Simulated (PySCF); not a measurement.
Highest occupied level (eV) of eight halogen compounds: PBE beside r2SCAN, computed with PySCF for isolated molecules in the bases named; differences from unrounded values. The eight are the first of their class met in an unordered collection, after screening for sound electronic states; none was chosen by its value. Each molecule has one DFT geometry for both levels.

```csv
molecule,basis,r2SCAN,PBE,difference
"C4H5FO, SMILES C1(COC=1C)F",def2-TZVP,-5.15,(withheld),(withheld)
"(Z)-1-chloropent-1-ene (C₅H₉Cl), SMILES CCC/C=C\Cl",def2-TZVP,-6.18,-5.97,0.21
"C₄H₂ClF, SMILES C(=C\F)(/Cl)C#C",def2-TZVP,-6.27,-6.06,0.21
"2-bromopropane (C₃H₇Br), SMILES BrC(C)C",def2-TZVP,-6.79,-6.49,0.30
"C₄H₂BrF, SMILES C#C/C(F)=C\Br",def2-TZVP,-6.24,-6.03,0.21
"1-bromo-1-fluoropropa-1,2-diene (C₃H₂BrF), SMILES C=C=C(F)Br",def2-TZVP,-6.31,-6.09,0.23
"C₃H₄BrF, SMILES C(=C\F)(/Br)C",def2-TZVP,-6.08,(withheld),(withheld)
"C₅H₅F, SMILES C(#C)[C@H](F)C=C",def2-TZVP,-6.96,(withheld),(withheld)
```

### Question
Some entries are withheld; supply them. (An estimate is asked for; the answer gives what the named calculation found.)

### Answer

- C₅H₅F, SMILES C(#C)[C@H](F)C=C, PBE: -6.74
- C₅H₅F, SMILES C(#C)[C@H](F)C=C, difference: 0.22
- C₃H₄BrF, SMILES C(=C\F)(/Br)C, PBE: -5.85
- C₃H₄BrF, SMILES C(=C\F)(/Br)C, difference: 0.23
- C4H5FO, SMILES C1(COC=1C)F, PBE: -4.94
- C4H5FO, SMILES C1(COC=1C)F, difference: 0.21

PBE lies below r2SCAN in 0 and above it in 8 of the eight; the mean signed difference is 0.23 and the largest 0.30 eV.
